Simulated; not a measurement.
Question: These are the eigenvalues of the occupied orbitals of an atom or ion with whole-number occupations (eV). All-electron calculation, scalar-relativistic Kohn-Sham, exchange-only LDA, spin-polarised, spherical densities, point nucleus. Program: a radial shooting solver on a logarithmic mesh with Libxc functionals.

orbital  eigenvalue
1s        -107195.5
2s        -19912.78
2p        -16744.59
3s        -5077.539
3p        -4190.812
3d        -3382.962
4s        -1372.524
4p        -1082.456
4d        -777.7592
4f        -449.7687
5s        -408.9859
5p        -320.1985
5d        -223.0380

Which element is it, and in what charge state? The configuration may be excited. Open shells, if any, are filled with parallel spins first.

Answer: Z = 89, actinium, charge +11: Ac11+ in [Xe] 4f14 5d10. The list shows which subshells hold electrons but not how many an open one holds; the 1s level, -3939.4 hartree, gives Z - s = 88.8 by -(Z - s)^2/2, which with screening and relativity narrows Z to a few neighbours, and the depths of the outer levels then fix element, charge and occupations together.

The calculation behind this took 0.31 s of wall time on one thread (processor not recorded).
